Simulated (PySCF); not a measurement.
Compound: C₇HF₃N (doublet state).
Geometry (GFN2-xTB, Å), atoms numbered from 1 in this order:
```xyz
12
C7HF3N angstrom
N     -5.657    1.119    0.162
C     -4.544    0.812    0.138
C     -3.247    0.453    0.108
C     -2.063    0.117    0.081
C     -0.795   -0.237    0.050
C      0.395   -0.598    0.015
C      1.678   -0.948   -0.019
C      2.772    0.065   -0.110
F      2.371    1.307    0.179
F      3.785   -0.226    0.723
F      3.310    0.113   -1.346
H      1.995   -1.979   -0.007
```

The hyperfine couplings belong to this conformer and change with its torsions.

As a line formula: `N#CC#CC#C[CH]C(F)(F)F` [radical].

Method used: UKS B3LYP, pcH-1 on C F H N, non-relativistic, mean-field spin-orbit, GIAO in PySCF. Isolated species at its GFN2-xTB geometry, gas phase. Couplings are sensitive to structure, and on GFN2-xTB geometries they can be far from those on DFT ones. Stability of the SCF solution: not tested. ⟨S²⟩ is 0.794 where a pure state has 0.75.

Task: The isotropic 13C couplings are -59.9, -53.8, +50.9, +46.0, +37.0, -32.7, -28.0 MHz. Assign them to C2; C3; C4; C5; C6; C7; C8.

Result: 
```
site  a_iso (MHz)  ρ(0) (bohr⁻³)                 position  distance from C7 (Å)  spin population  largest |T| (MHz)
  C2        -32.7        -0.0291           1 bond from C3                  6.47            -0.11               11.7
  C3        +37.0        +0.0329         a main spin site                  5.12            +0.39               52.4
  C4        -53.8        -0.0479           1 bond from C3                  3.89            -0.22               20.4
  C5        +46.0        +0.0409         a main spin site                  2.57            +0.48               70.1
  C6        -59.9        -0.0533           1 bond from C5                  1.33            -0.27               24.3
  C7        +50.9        +0.0453  largest spin population                  0.00            +0.57               91.7
  C8        -28.0        -0.0249           1 bond from C7                  1.49            -0.02                0.9
```

ρ(0) is the spin density at the nucleus and T the dipolar tensor; entries for several nuclei are means. Largest spin populations (Mulliken): C7 (+0.57), C5 (+0.48), C3 (+0.39) and C6 (-0.27). Four atoms exceed +0.15. The positive populations add up to 1.66 and the negative ones to -0.66, together 2S = 1. The angles at C7 add up to 360.0°, so it is planar. Main spin sites, with 60 % or more of the largest population: C3, C5, C7; positions count bonds from the nearest.

Class means assume fast exchange of nuclei equivalent by connectivity; if that motion is slow, each nucleus keeps its own coupling. The three 19F nuclei of mean +34.0 MHz run from -0.3 to 67.8 MHz in the frozen geometry.

C7, the radical centre as drawn in `N#CC#CC#C[CH]C(F)(F)F`, holds a spin population of +0.57 out of 1.

Time: 1.7 min (with the writing of density and orbital grids); peak memory 0.96 GiB. Hardware: Arm Neoverse V1, one thread, shared host with 32 logical CPUs at a one-minute load of 27.
